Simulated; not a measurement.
Values are calculated unless marked as measured or tabulated.
Problem. Species: Lr IV. Configuration: [Rn] 5f13 6f1 (not the ground configuration). Code: a radial shooting solver on a logarithmic mesh with Libxc functionals. Model: scalar-relativistic Kohn-Sham, BLYP, spin-polarised, spherical densities, point nucleus; open shells are filled with parallel spins first (spin-orbit coupling, left out, can overturn this in heavy ions). Some entries of the table are withheld. Estimate them.

| orbital | occ. | eigenvalue (eV) | r(max) (bohr) |
|---|---|---|---|
| 1s down | 1 | -154400.5 | 0.006451 |
| 1s up | 1 | -154400.5 | 0.006451 |
| 2s up | 1 | -30240.43 | 0.04001 |
| 2s down | 1 | -30240.42 | 0.04001 |
| 2p up | 3 | -23867.16 | 0.03566 |
| 2p down | 3 | -23867.16 | 0.03566 |
| 3s up | 1 | -7925.828 | 0.1145 |
| 3s down | 1 | -7925.651 | 0.1145 |
| 3p up | 3 | -6203.447 | 0.1206 |
| 3p down | 3 | -6203.255 | 0.1206 |
| 3d up | 5 | -4985.212 | 0.09921 |
| 3d down | 5 | -4985.059 | 0.09921 |
| 4s up | 1 | -2173.762 | 0.2538 |
| 4s down | 1 | -2173.648 | 0.2538 |
| 4p up | 3 | -1615.178 | 0.2777 |
| 4p down | 3 | -1615.085 | 0.2777 |
| 4d up | 5 | -1150.913 | 0.2801 |
| 4d down | 5 | -1150.808 | 0.2801 |
| 4f up | 7 | -690.5850 | 0.2384 |
| 4f down | 7 | -690.4165 | 0.2385 |
| 5s up | 1 | -537.7755 | 0.5132 |
| 5s down | 1 | -537.2718 | 0.5131 |
| 5p up | 3 | -357.1319 | 0.5787 |
| 5p down | 3 | -356.5004 | 0.5786 |
| 5d up | 5 | -195.5769 | (1) |
| 5d down | 5 | -194.8783 | (2) |
| 6s up | 1 | (3) | 1.062 |
| 6s down | 1 | (4) | 1.063 |
| 6p up | 3 | -63.5690 | 1.294 |
| 6p down | 3 | -63.1835 | 1.295 |
| 5f up | 7 | -48.1552 | 0.7579 |
| 5f down | 6 | -47.4996 | 0.7579 |
| 6f up | 1 | -11.8285 | 3.815 |

Solution. 
(1) 5d up r(max) (bohr): 0.6425
(2) 5d down r(max) (bohr): 0.6423
(3) 6s up eigenvalue (eV): -106.6889
(4) 6s down eigenvalue (eV): -106.1514

Run time: the calculation behind this took 0.51 s of wall time on one thread (processor not recorded).
